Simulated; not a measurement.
Spin polarisation of the 6d5 shell in Bh. Start: [Rn] 5f14 6d(up 2.5, down 2.5) 7s2; electrons of 6d are moved from spin down to spin up, other shells keep equal spins. Calculated with a radial shooting solver on a logarithmic mesh with Libxc functionals: scalar-relativistic Kohn-Sham, r2SCAN, spin-polarised, spherical densities, finite nucleus; meta-GGA in the generalised Kohn-Sham scheme; Fermi nuclear charge, rms radius of each element as measured or else 0.836 A^(1/3) + 0.57 fm.

moment (Bohr magnetons)  E - E(0) (eV)  e(6d up) (eV)  e(6d down) (eV)  7s down minus up (eV)
0                                0.000         -4.480           -4.480                  0.000
1                               -0.181         -4.822           -4.098                  0.553
2                               -0.723         -5.119           -3.676                  1.092
3                               -1.623         -5.365           -3.210                  1.607
4                               -2.880         -5.557           -2.674                  2.101
5                               -4.507         -5.704           -2.105                  2.665

At moment 5 the spin-polarisation energy is -4.507 eV and the 6d exchange splitting 3.599 eV, that is 0.720 eV per Bohr magneton; E = -I m^2/4 would give I = 0.721 eV.

Cost: 6 timed runs behind this needed 0.24 to 0.26 s of wall time each (median 0.24 s), on one thread (processor not recorded).
